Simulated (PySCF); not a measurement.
## Finite-field polarisability of Tl⁻ (thallium, charge -1)

[Xe] 4f14 5d10 6s2 6p2, high-spin 3P determinant. Computed with PySCF 2.14 in aug-cc-pVTZ-PP with one added diffuse shell each of d, f type with ECP60MDF (6s5p5d3f, 67 functions), with a scalar-relativistic core potential. Frozen: 5s2 5p6 5d10. Energy changes in a uniform field (μhartree):

| axis | F (au) | HF | MP2 | CCSD | CCSD(T) |
| --- | --- | --- | --- | --- | --- |
| x | 0.00076 | -101.115 | -105.262 | -111.607 | -114.931 |
| x | 0.00152 | -405.597 | -422.079 | -448.348 | -461.891 |
| y | 0.00051 | -101.852 | -94.357 | -102.464 | -103.674 |
| y | 0.00102 | -410.471 | -376.871 | -410.892 | -415.570 |
| z | 0.00051 | -101.852 | -94.357 | -102.464 | -103.674 |
| z | 0.00102 | -410.471 | -376.871 | -410.892 | -415.570 |

**Question.** Derive α along x at CCSD(T) from the two fields.

**Answer.** With ΔE = −αF²/2 − γF⁴/24, α = −(16 ΔE(F) − ΔE(2F))/(6F²) = 397.3 bohr³.

**Question.** And the mean polarisability at each level?

**Answer.** HF 637.4, MP2 605.3, CCSD 653.4, CCSD(T) 663.5 bohr³.

The polarisability of an anion needs two sets of diffuse s and p functions; this basis lacks them, so these values show the method and not the converged property.

Spin-orbit coupling is strong in this species (close to jj coupling), so the high-spin LS determinant is a model state, not a physical level.
